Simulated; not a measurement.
Md III, 99 electrons, occupied as [Xe] 4f14 5d10 5f13 6s1.75 6p6 7s0.25 (fractional occupations, a model configuration).

All-electron calculation, Dirac Kohn-Sham, PBE, spin-unpolarised, spherical densities, point nucleus; open shells fill j = l - 1/2 first. Program: a radial shooting solver on a logarithmic mesh with Libxc functionals.

Energy parts (Ry):
part                        energy
total                  -71713.5764
kinetic                 93768.2064
electron-nucleus      -190595.9572
Hartree                 26258.9906
exchange-correlation    -1144.8162

Orbitals (lengths in bohr, moments of r in powers of bohr; r(90%) holds 90 % of the orbital's charge):
| orbital | occ. | eigenvalue (Ry) | r(90%) |
|---|---|---|---|
| 1s1/2 | 2 | -10749.80 | 0.0221 |
| 2s1/2 | 2 | -2083.364 | 0.0775 |
| 2p1/2 | 2 | -2013.273 | 0.0665 |
| 2p3/2 | 4 | -1559.769 | 0.0819 |
| 3s1/2 | 2 | -541.6200 | 0.188 |
| 3p1/2 | 2 | -510.0609 | 0.181 |
| 3p3/2 | 4 | -403.0080 | 0.209 |
| 3d3/2 | 4 | -355.5522 | 0.186 |
| 3d5/2 | 6 | -335.1970 | 0.194 |
| 4s1/2 | 2 | -145.8781 | 0.393 |
| 4p1/2 | 2 | -131.3366 | 0.393 |
| 4p3/2 | 4 | -102.1448 | 0.448 |
| 4d3/2 | 4 | -79.83133 | 0.449 |
| 4d5/2 | 6 | -74.69237 | 0.464 |
| 4f5/2 | 6 | -45.28721 | 0.456 |
| 4f7/2 | 8 | -43.85128 | 0.463 |
| 5s1/2 | 2 | -34.46221 | 0.784 |
| 5p1/2 | 2 | -28.45623 | 0.813 |
| 5p3/2 | 4 | -20.83858 | 0.930 |
| 5d3/2 | 4 | -12.21404 | 1.04 |
| 5d5/2 | 6 | -11.09530 | 1.08 |
| 6s1/2 | 1.75 | -5.72852 | 1.75 |
| 6p1/2 | 2 | -3.94507 | 1.98 |
| 6p3/2 | 4 | -2.78091 | 2.39 |
| 5f5/2 | 6 | -1.66626 | 1.69 |
| 5f7/2 | 7 | -1.50717 | 1.77 |
| 7s1/2 | 0.25 | -1.21129 | 4.53 |
| 6d3/2 | 0 | -1.04234 | 3.87 |
| 6d5/2 | 0 | -0.97980 | 4.09 |
| 7p1/2 | 0 | -0.88073 | 5.43 |
| 7p3/2 | 0 | -0.74763 | 6.20 |

The highest occupied level is 7s1/2 at -16.480 eV. The density falls to 0.001 e/bohr^3 at r = 3.66 bohr.

The calculation behind this took 0.28 s on one thread (processor not recorded).
